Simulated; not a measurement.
**Molecular dynamics of Si17H4F2**

The input (input.yaml):

```yaml
accuracy: low
crystal:
  lattice:
    - [7.67918, 0.0, 0.0]
    - [3.83959, 6.650365, 0.0]
    - [0.0, 0.0, 16.418765]
  atoms:
    - { symbol: H, position: [0.1666667, 0.1666667, 0.0609059] }
    - { symbol: H, position: [0.6666667, 0.1666667, 0.0609059] }
    - { symbol: H, position: [0.1666667, 0.6666667, 0.0609059] }
    - { symbol: H, position: [0.6666667, 0.6666667, 0.0609059] }
    - { symbol: Si, position: [0.1666667, 0.1666667, 0.1522648] }
    - { symbol: Si, position: [0.6666667, 0.1666667, 0.1522648] }
    - { symbol: Si, position: [0.1666667, 0.6666667, 0.1522648] }
    - { symbol: Si, position: [0.6666667, 0.6666667, 0.1522648] }
    - { symbol: Si, position: [-0.16709607, 0.33296506, 0.18779977] }
    - { symbol: Si, position: [0.33881514, 0.33877893, 0.20442569] }
    - { symbol: Si, position: [-0.16513825, 0.83004855, 0.2047803] }
    - { symbol: Si, position: [0.33141994, 0.83368598, 0.19657988] }
    - { symbol: Si, position: [-0.20442283, 0.31525367, 0.32286058] }
    - { symbol: Si, position: [0.30424515, 0.26795569, 0.35200038] }
    - { symbol: Si, position: [-0.18960306, 0.81724511, 0.35173466] }
    - { symbol: Si, position: [0.3125669, 0.81933386, 0.3369779] }
    - { symbol: Si, position: [-0.02076838, 4.991e-05, 0.3854775] }
    - { symbol: Si, position: [0.48770648, -0.04893954, 0.4107994] }
    - { symbol: Si, position: [-0.03778096, 0.46553924, 0.3874351] }
    - { symbol: Si, position: [0.44446073, 0.46836155, 0.33846058] }
    - { symbol: Si, position: [-0.04367385, 0.2387102, 0.48607201] }
    - { symbol: F, position: [-0.26779669, 0.34141522, 0.5215136] }
    - { symbol: F, position: [0.09618492, 0.17239502, 0.56452124] }
basis:
  ecutwfc: 420.0
kpoints:
  mp_grid: { grid: [2, 2, 1] }
hamiltonian:
  xc: lda
  pseudopotentials: { kind: paw, paw: { folder: soft_1 } }
scf:
  occupations: { method: fermi_dirac, width: 0.02 }
  lower_state_search: "off"
md:
  timestep: 0.5
  n_steps: 300
  ensemble: nve
  temperature: 1000.0
  initial_velocities: maxwell_boltzmann
  seed: 112277
  constraints: [{ sites: [0, 1, 2, 3, 4, 5, 6, 7] }]
```

Launched with:

```bash
$ dft run input.yaml --threads 1 --pin off --max-ram 3072MiB --backend cpu --events-out ev --progress --plain --runs-dir out
```

It starts from a partly relaxed structure (largest force component 0.06 eV/Å).

Output, in part (step lines):

```
md step     0: t =     0.00 fs  T =  1000.0 K  F+E_penalty+E_count = -11993.17849378 eV  E_kin = 1.938900 eV  conserved = -11991.23959380 eV  (12 SCF iters)
md step     1: t =     0.50 fs  T =   998.6 K  F+E_penalty+E_count = -11993.17586057 eV  E_kin = 1.936265 eV  conserved = -11991.23959596 eV  (7 SCF iters)
md step     2: t =     1.00 fs  T =   994.9 K  F+E_penalty+E_count = -11993.16855840 eV  E_kin = 1.928964 eV  conserved = -11991.23959404 eV  (7 SCF iters)
md step     3: t =     1.50 fs  T =   988.7 K  F+E_penalty+E_count = -11993.15663235 eV  E_kin = 1.917045 eV  conserved = -11991.23958766 eV  (7 SCF iters)
md step     4: t =     2.00 fs  T =   980.3 K  F+E_penalty+E_count = -11993.14019530 eV  E_kin = 1.900619 eV  conserved = -11991.23957670 eV  (7 SCF iters)
md step     5: t =     2.50 fs  T =   969.6 K  F+E_penalty+E_count = -11993.11942989 eV  E_kin = 1.879868 eV  conserved = -11991.23956151 eV  (2 SCF iters)
md step     6: t =     3.00 fs  T =   956.8 K  F+E_penalty+E_count = -11993.09458807 eV  E_kin = 1.855046 eV  conserved = -11991.23954220 eV  (3 SCF iters)
md step     7: t =     3.50 fs  T =   942.0 K  F+E_penalty+E_count = -11993.06598792 eV  E_kin = 1.826469 eV  conserved = -11991.23951900 eV  (2 SCF iters)
[... lines left out ...]
md step   300: t =   150.00 fs  T =   411.0 K  F+E_penalty+E_count = -11992.03623177 eV  E_kin = 0.796917 eV  conserved = -11991.23931521 eV  (7 SCF iters)
```

The steps, from the saved trajectory:

```json
{"time (fs)": "0", "T (K)": "1000", "potential energy less start (eV)": "0.000", "conserved less start (meV/atom)": "0.00"}
{"time (fs)": "5", "T (K)": "888", "potential energy less start (eV)": "0.217", "conserved less start (meV/atom)": "0.01"}
{"time (fs)": "10", "T (K)": "676", "potential energy less start (eV)": "0.628", "conserved less start (meV/atom)": "0.02"}
{"time (fs)": "15", "T (K)": "496", "potential energy less start (eV)": "0.978", "conserved less start (meV/atom)": "0.01"}
{"time (fs)": "20", "T (K)": "337", "potential energy less start (eV)": "1.286", "conserved less start (meV/atom)": "0.02"}
{"time (fs)": "25", "T (K)": "261", "potential energy less start (eV)": "1.434", "conserved less start (meV/atom)": "0.02"}
{"time (fs)": "30", "T (K)": "307", "potential energy less start (eV)": "1.343", "conserved less start (meV/atom)": "0.02"}
{"time (fs)": "35", "T (K)": "422", "potential energy less start (eV)": "1.122", "conserved less start (meV/atom)": "0.01"}
{"time (fs)": "40", "T (K)": "518", "potential energy less start (eV)": "0.935", "conserved less start (meV/atom)": "0.01"}
{"time (fs)": "45", "T (K)": "534", "potential energy less start (eV)": "0.905", "conserved less start (meV/atom)": "0.01"}
{"time (fs)": "50", "T (K)": "483", "potential energy less start (eV)": "1.004", "conserved less start (meV/atom)": "0.01"}
{"time (fs)": "55", "T (K)": "445", "potential energy less start (eV)": "1.076", "conserved less start (meV/atom)": "0.01"}
{"time (fs)": "60", "T (K)": "415", "potential energy less start (eV)": "1.135", "conserved less start (meV/atom)": "0.01"}
{"time (fs)": "65", "T (K)": "396", "potential energy less start (eV)": "1.171", "conserved less start (meV/atom)": "0.01"}
{"time (fs)": "70", "T (K)": "402", "potential energy less start (eV)": "1.159", "conserved less start (meV/atom)": "0.01"}
{"time (fs)": "75", "T (K)": "426", "potential energy less start (eV)": "1.113", "conserved less start (meV/atom)": "0.01"}
{"time (fs)": "80", "T (K)": "472", "potential energy less start (eV)": "1.025", "conserved less start (meV/atom)": "0.01"}
{"time (fs)": "85", "T (K)": "498", "potential energy less start (eV)": "0.974", "conserved less start (meV/atom)": "0.01"}
{"time (fs)": "90", "T (K)": "463", "potential energy less start (eV)": "1.042", "conserved less start (meV/atom)": "0.01"}
{"time (fs)": "95", "T (K)": "435", "potential energy less start (eV)": "1.097", "conserved less start (meV/atom)": "0.01"}
{"time (fs)": "100", "T (K)": "456", "potential energy less start (eV)": "1.056", "conserved less start (meV/atom)": "0.01"}
{"time (fs)": "105", "T (K)": "477", "potential energy less start (eV)": "1.015", "conserved less start (meV/atom)": "0.01"}
{"time (fs)": "110", "T (K)": "502", "potential energy less start (eV)": "0.965", "conserved less start (meV/atom)": "0.01"}
{"time (fs)": "115", "T (K)": "568", "potential energy less start (eV)": "0.838", "conserved less start (meV/atom)": "0.01"}
{"time (fs)": "120", "T (K)": "663", "potential energy less start (eV)": "0.653", "conserved less start (meV/atom)": "0.01"}
{"time (fs)": "125", "T (K)": "720", "potential energy less start (eV)": "0.542", "conserved less start (meV/atom)": "0.01"}
{"time (fs)": "130", "T (K)": "683", "potential energy less start (eV)": "0.615", "conserved less start (meV/atom)": "0.01"}
{"time (fs)": "135", "T (K)": "588", "potential energy less start (eV)": "0.799", "conserved less start (meV/atom)": "0.01"}
{"time (fs)": "140", "T (K)": "507", "potential energy less start (eV)": "0.957", "conserved less start (meV/atom)": "0.01"}
{"time (fs)": "145", "T (K)": "456", "potential energy less start (eV)": "1.055", "conserved less start (meV/atom)": "0.01"}
{"time (fs)": "150", "T (K)": "411", "potential energy less start (eV)": "1.142", "conserved less start (meV/atom)": "0.01"}
```

The run went to its last step. The conserved energy stayed within 0.021 meV per atom of its start (net change 0.012 meV per atom), so the integration is sound. Over the second half the temperature averaged 0.53 of the 1000 K drawn at the start: a run that starts near a minimum puts about half its kinetic energy into the potential. A run of 0.15 ps of so small a system gives no equilibrium averages. Limits of this set-up: thin slab, slab without dipole correction, no dispersion correction for a molecule that may bind weakly, PAW files made for another functional, low accuracy level.

Mean squared displacements from the first frame to the last: H 0.00 Å², Si 0.02 Å², F 0.06 Å².

Last frame:

```xyz
23
Lattice="7.6792 0.0000 0.0000 3.8396 6.6504 0.0000 0.0000 0.0000 16.4188" Properties=species:S:1:pos:R:3
H 1.920 1.108 1.000
H 5.759 1.108 1.000
H 3.840 4.434 1.000
H 7.679 4.434 1.000
Si 1.920 1.108 2.500
Si 5.759 1.108 2.500
Si 3.840 4.434 2.500
Si 7.679 4.434 2.500
Si 0.015 2.131 2.919
Si 3.878 2.240 3.403
Si 1.866 5.540 3.374
Si 5.817 5.629 3.217
Si -0.218 2.028 5.200
Si 3.151 1.616 5.809
Si 1.638 5.361 5.769
Si 5.401 5.496 5.492
Si -0.214 -0.005 6.427
Si 3.354 -0.452 6.932
Si 1.439 3.015 6.473
Si 5.146 2.923 5.628
Si 0.471 1.544 7.944
F -0.812 2.333 8.593
F 1.446 0.931 9.037
```

Time of the run: 8.3 min on 1 thread of AMD EPYC 9R45 96-Core Processor (Zen 5) (shared host), peak memory 0.94 GiB.
